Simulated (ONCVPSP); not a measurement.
# How hard is this Mo ONCV potential?

Mo (Z = 42), optimised norm-conserving Vanderbilt (ONCV), made with ONCVPSP 4.0.1 (LDA (Perdew-Wang 92), fully relativistic). Core [Ar] 3d10, reference 4s2 4p6 4d4 (charge +2). Waves: 4s: rc 1.60 bohr, ncon 5, nbas 8, qcut 6.9 1/bohr, 1 projector; 4p: rc 1.40 bohr, ncon 5, nbas 9, qcut 5.2 1/bohr, 2 projectors, debl 0.8 Ha; 4d: rc 2.40 bohr, ncon 5, nbas 10, qcut 6.7 1/bohr, 3 projectors, debl 0.9 Ha. Local part: polynomial inside 1.05 bohr (lpopt 5, dvloc0 0 Ha). Core correction: Teter function, fcfact 4.5, rcfact 1.35.

Open shells are filled in proportion to 2j + 1.

In the p channel the program set the typed energies aside and used -2.060, 0.250 Ha (j = l + 1/2; the other j can differ).

For each optimised wave give the share of its norm inside rc, the residual kinetic energy above qcut (Ha) and the cutoffs (Ha) for errors of 10, 1, 0.1 and 0.01 mHa per electron.

```csv
wave,norm inside rc,residual KE,10 mHa,1 mHa,0.1 mHa,0.01 mHa
4s,0.897,4.7e-04,17.5,22.3,55.0,68.0
4p j=3/2,0.685,8.4e-03,10.0,103.6,130.7,145.0
p projector 2 j=3/2,0.039,1.4e-03,7.6,16.8,46.0,122.4
4p j=1/2,0.711,6.9e-03,10.0,101.4,130.3,144.8
p projector 2 j=1/2,0.038,1.1e-03,8.0,15.8,44.0,113.2
4d j=5/2,0.831,1.0e-06,12.4,15.6,18.4,20.4
d projector 2 j=5/2,0.068,1.1e-06,10.4,14.5,17.8,20.2
d projector 3 j=5/2,0.104,5.6e-06,12.1,16.1,19.2,22.1
4d j=3/2,0.836,1.1e-06,12.5,15.7,18.4,20.4
d projector 2 j=3/2,0.068,1.2e-06,10.5,14.6,17.9,20.2
d projector 3 j=3/2,0.104,6.1e-06,12.2,16.2,19.3,22.2
```

The occupied waves need 104 Ha and 131 Ha for 1 and 0.1 mHa. Note: ghosts flagged at negative energy: s at -32.0 eV; no localised positive-energy state flagged. A true bound ghost makes a file unfit for plane-wave use. 1 of 4 tests not solved or not reliable.

Timing: the ONCVPSP run behind this needed 5.8 s on one thread (processor not recorded).
